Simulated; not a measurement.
All-electron atom: Es I in [Rn] 5f10 6d1 7s2 (not the ground configuration). Calculated with a radial shooting solver on a logarithmic mesh with Libxc functionals: non-relativistic Kohn-Sham, PBE, spin-polarised, spherical densities, point nucleus; open shells are filled with parallel spins first (spin-orbit coupling, left out, can overturn this in heavy ions); relativity is left out, which matters for an element this heavy.

Radial electron density D(r) = 4 pi r^2 rho(r):

```
   r/bohr * D(r) (the largest magnitude, 187, reaches the edge; | marks zero)
0.0005084 |*
0.0005966 |*
0.0007058 |*
0.0008282 | *
0.0009719 | *
  0.00115 |  *
 0.001349 |   *
 0.001596 |    *
 0.001873 |     *
 0.002198 |       *
   0.0026 |          *
 0.003051 |            *
 0.003581 |               *
 0.004236 |                   *
 0.004971 |                       *
 0.005833 |                           *
   0.0069 |                               *
 0.008097 |                                  *
 0.009579 |                                    *
  0.01124 |                                     *
  0.01319 |                                     *
   0.0156 |                                   *
  0.01831 |                                   *
  0.02149 |                                   *
  0.02542 |                                      *
  0.02983 |                                          *
  0.03501 |                                                *
  0.04141 |                                                     *
   0.0486 |                                                      *
  0.05749 |                                                   *
  0.06746 |                                                *
  0.07917 |                                               *
  0.09365 |                                                 *
   0.1099 |                                                     *
    0.129 |                                                    *
   0.1526 |                                             *
    0.179 |                                      *
   0.2118 |                                     *
   0.2485 |                                        *
   0.2916 |                                        *
    0.345 |                               *
   0.4049 |                    *
   0.4751 |              *
    0.562 |             *
   0.6595 |              *
    0.774 |            *
   0.9156 |        *
    1.074 |     *
    1.271 |   *
    1.492 |  *
     1.75 | *
     2.07 |*
     2.43 |*
    2.851 *
    3.373 *
    3.958 *
    4.645 *
    5.495 *
    6.448 *
    7.628 *
    8.951 *
     10.5 *
    12.43 *
```

D(r) has 5 maxima, at r = 0.0115, 0.0471, 0.117, 0.269, 0.634 bohr, and minima at 0.0194, 0.0767, 0.202, 0.523 bohr, inside which lie 1.90, 11.38, 31.32, 62.14 electrons.

Timing: the run behind this took 0.39 s (wall time) on one thread (processor not recorded).
